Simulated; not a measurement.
Trial structure: [SnF2]+ (intended: bonds Sn1–F2, Sn1–F3), positions of Sn1 and F3 exchanged.

```xyz
3

Sn    -0.7992    -1.4118    -0.4323
F      0.7992     1.4118    -0.4323
F      0.0000     0.0000     0.8645
```
Charge +1, spin multiplicity 2.

What does the optimisation end at, by PBE/def2-TZVP with def2 ECPs, unrestricted as run?

After 7 energy evaluations the energy has fallen by 110.5 kJ/mol and the intended bonds are there. Against the start: Newly counted as bonds: Sn1–F2 (3.24 → 2.08 Å). The end point (C2v): minimum.

Final geometry:
Distances (Å): Sn1–F2 2.075, Sn1–F3 2.076; angles (°): F2–Sn1–F3 58.8.

Another start of this set ends 72.8 kJ/mol lower at this level (same bonds; that end against this one: F–Sn 1.91 against 2.08 Å; sorted bond angles differing by up to 60°, perhaps another electronic state; C2v). At the end point <S²> = 0.75. Spin–orbit coupling is left out, which matters for heavy atoms. Bonds are judged by distance (1.2 times the sum of covalent radii, 1.32 for bridging hydrogen, 1.5 where pieces are held stiffly; atoms across a flat four-ring of two O, N, S or halogen bridges, and doubly bridged s-block atoms, are not joined).
